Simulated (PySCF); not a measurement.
**How methods differ on the excitation energy of Rn**

Rn [Rn] (1S) → Rn [Xe] 4f14 5d10 6s1 6p6 7p1 (3P), as a difference of total energies. All numbers are calculated (PySCF 2.14, scalar relativity through the core potential, in aug-cc-pVQZ-PP with ECP60MDF (7s7p5d3f2g, 92 functions)). Correlated levels: valence: 5s2 5p6 5d10 frozen. The calculations carry no spin-orbit coupling.

| method | excitation energy (eV) |
| --- | --- |
| UHF | 25.866 |
| LDA | 24.137 |
| PBE | 23.756 |
| PBE0 | 24.536 |
| r2SCAN | 24.375 |
| r2SCAN0 | 24.981 |
| M06-L | 24.248 |
| MN15 | 25.513 |
| PBEsol | 23.902 |
| MP2 (valence) | 24.759 |
| SCS-MP2 (valence) | 24.518 |

How much does correlation contribute at MP2 (valence)?

24.759 − (25.866) = -1.107 eV, measured against UHF.

The upper state lies above the first ionisation limit, where it may autoionise and the basis confines it. A Rydberg-like electron needs more diffuse functions than a valence basis has.

The promoted electron is Rydberg-like, and one or two diffuse shells describe it only roughly, which tends to raise the upper state.
